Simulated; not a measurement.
The structure below was handed to an optimiser as a first guess. [TiH3]+, start shape: T-shaped.

```xyz
4

Ti    -0.4848     0.0000     0.0000
H     -0.4848     0.0000     1.9393
H     -0.4848     0.0000    -1.9393
H      1.4545     0.0000     0.0000
```
Charge +1, spin multiplicity 1.

Level of theory: PBE/def2-TZVP, restricted.

After 8 energy evaluations the energy has fallen by 52.9 kcal/mol and the intended bonds are there, in a shape that is trigonal planar. The end point (D3h): first-order saddle, 569i cm⁻¹. The lowest imaginary mode moves mainly H2, H3, H4.
Displaced along the imaginary mode, the structure relaxes by a further 4.92 kcal/mol and now the bonds are those of the previous point, in a shape that is pyramidal, angles summing to 320° (now against before: sorted bond angles differing by up to 13°). The end point (C3v): minimum.

Final distances Ti1–H2 1.666 Å, Ti1–H3 1.666 Å, Ti1–H4 1.666 Å; angles at Ti1 107, 107, 107°.

Bonds are judged by distance (1.2 times the sum of covalent radii, 1.32 for bridging hydrogen, 1.5 where pieces are held stiffly; atoms across a flat four-ring of two O, N, S or halogen bridges, and doubly bridged s-block atoms, are not joined).
